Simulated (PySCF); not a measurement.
The vertical singlet excitations below were computed for one of the candidates. Method: TDDFT PBE0/def2-SVPD, vertical, gas phase, core orbitals frozen in the response in PySCF. Geometries: GFN2-xTB, one conformer each.

```json
{"state": "S1", "E (eV)": "7.53", "f": "0.0002"}
{"state": "S2", "E (eV)": "7.91", "f": "0.035"}
{"state": "S3", "E (eV)": "8.10", "f": "0.0050"}
{"state": "S4", "E (eV)": "8.45", "f": "0.0036"}
{"state": "S5", "E (eV)": "8.46", "f": "0.020"}
{"state": "S6", "E (eV)": "8.55", "f": "0.061"}
{"state": "S7", "E (eV)": "8.72", "f": "0.034"}
{"state": "S8", "E (eV)": "8.75", "f": "0.0000"}
```

Question: Which structure fits? All have the formula C4H6F2O2.
A. `O=C(O)CCC(F)F`
B. `FC1(F)COCOC1`
C. `C=C(F)OCOCF`

Answer: B. Its S1, at 7.53 eV, is the highest among the candidates; the nearest of the others has S1 at 6.37 eV. S1 is HOMO→LUMO (92%). Löwdin shares by element: HOMO oxygen 58%, carbon 18% or more (atoms not listed hold the other 25%); LUMO carbon 37% or more, hydrogen 11% or more (atoms not listed hold the other 53%). At the same level the other candidates give, for their lowest levels:
- `C=C(F)OCOCF`: 6.37 eV (f 0.030); 7.19 eV (f 0.352); 7.23 eV (f 0.066); 7.40 eV (f 0.052); 7.71 eV (f 0.007); T1 4.47 eV; HOMO -7.04, LUMO 0.50 eV
- `O=C(O)CCC(F)F`: 5.95 eV (f 0.000); 7.55 eV (f 0.054); 8.14 eV (f 0.008); 8.30 eV (f 0.007); 8.61 eV (f 0.003); T1 5.41 eV; HOMO -8.57, LUMO -0.30 eV
Triplets come from the Tamm–Dancoff approximation.

Cost: 3 timed runs behind this (TDDFT PBE0/def2-SVPD; inputs of 14 atoms) needed 42 to 67 s of wall time each, on one thread of Arm Neoverse N1 or Arm Neoverse V2 (where recorded). Some hosts were shared, so the times are rough.
